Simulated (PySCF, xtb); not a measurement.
C4H6ClF, SMILES C[C@]1(F)C[C@H]1Cl.

GFN2-xTB run with xtb at its own geometry gives an orbital gap of 6.72 eV and a dipole moment of 3.47 D.

Geometry optimised at B3LYP-D3(BJ)/def2-SVP. The structure was generated by enumeration; whether it is a known compound was not checked.

Question: What does PBE/def2-TZVP (PySCF) give? (Estimate from the structure and the level; the computed values follow.)

Answer: gap 5.80 eV (levels -6.41 and -0.61 eV), dipole 2.81 D.
